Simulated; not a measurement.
SZn (SMILES [S]=[Zn]), singlet, geometry from GFN2-xTB (such geometries of metal compounds can be far from the true shape).

The program was given this input:
Input:
```yaml
crystal:
  periodic: [false, false, false]
  atoms:
    - {symbol: Zn, position_ang: [-0.00000000, -0.00000000, -0.71518296]}
    - {symbol: S, position_ang: [0.00000000, 0.00000000, 1.34096805]}
basis:
  gaussian:
    orbitals: def2-TZVP
hamiltonian:
  xc: hf
```

Question: Predict the number of basis functions from HF/def2-TZVP.

Answer: 85

Question: What is the computed total energy (HF/def2-TZVP)?

Answer: -2175.3002 Eh
